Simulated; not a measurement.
Starting geometry of a relaxation: MoC, multiplicity 7.

```xyz
2

Mo    -0.0003     0.0224    -1.1447
C      0.0003    -0.0224     1.1447
```
Charge 0, spin multiplicity 7.

Task: What does the optimisation end at, by CAM-B3LYP/def2-TZVP with def2 ECPs, unrestricted?

Result: After 7 energy evaluations the energy has fallen by 32.59 kJ/mol and the intended bonds are there. The end point (C∞v): minimum.

Final geometry:
```xyz
2

Mo    -0.0003     0.0191    -0.9740
C      0.0003    -0.0191     0.9740
```

At this level the state lies 260.3 kJ/mol above the end found at multiplicity 3 (whose <S²> is 2.20 against 2.00). For the septet, <S²> is 12.18 against 12.00 for a pure state. Spin–orbit coupling is left out, which matters for heavy atoms. Bonds are judged by distance (1.2 times the sum of covalent radii, 1.32 for bridging hydrogen, 1.5 where pieces are held stiffly; atoms across a flat four-ring of two O, N, S or halogen bridges, and doubly bridged s-block atoms, are not joined).
